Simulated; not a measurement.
Isolated molecules relaxed with PBE0-D4/def2-TZVP; ΔE leaves out vibrations. CCSD(T)/CBS is the MP2 limit (def2-TZVPP, def2-QZVPP) plus CCSD(T) − MP2 in def2-TZVPP, frozen cores. Functionals use def2-TZVPP. B3LYP here is the variant with VWN-RPA as its local correlation; programs differ in this. Elements past krypton have def2 core potentials. For Sb outer-core shells are correlated without core-valence functions, which leaves a few kJ/mol of doubt a bond. One conformer a species, not always the lowest.

Consider the redistribution: `F[SiH2][SbH2]` + `C=N[SiH2]NC` → `C=N[SiH2][SbH2]` + `CN[SiH2]F`.

| level | ΔE (kcal/mol) | difference from CCSD(T)/CBS |
| --- | --- | --- |
| PBE0-D4 | -6.3 | 0.0 |
| B3LYP-D4 | -6.2 | 0.1 |
| ωB97X-V | -5.6 | 0.7 |
| PBE | -6.3 | 0.0 |
| PBE0 | -6.0 | 0.3 |
| MP2/def2-TZVPP | -6.7 | -0.4 |
| SCS-MP2/def2-TZVPP | -6.2 | 0.1 |
| CCSD/def2-TZVPP | -5.9 | 0.4 |
| HF/def2-QZVPP | -4.5 | 1.8 |
| MP2/def2-QZVPP | -6.7 | -0.4 |
| CCSD(T)/CBS | -6.3 | 0 |

Largest T1 diagnostic among the species: 0.014.

In def2-TZVPP, CCSD(T) changes the Hartree–Fock value by −1.7 kcal/mol (the triples alone add −0.4 kcal/mol) and MP2 changes it by −2.1 kcal/mol.

CCSD(T)/CBS has its own doubt, a few kJ/mol and more with outer-core shells, so smaller differences from it don't rank the levels.

Wall times of runs on species here (7 to 13 atoms): PBE0-D4/def2-TZVPP single point (4 runs), 2.3 to 3.2 s each on 2 to 4 threads; PBE0-D4/def2-TZVP vibrational analysis (2 runs), 88 s to 3.2 min each on 2 threads. They ran on various AMD EPYC and Arm Neoverse processors. The hosts were shared, so the times are rough. The program was a development build.
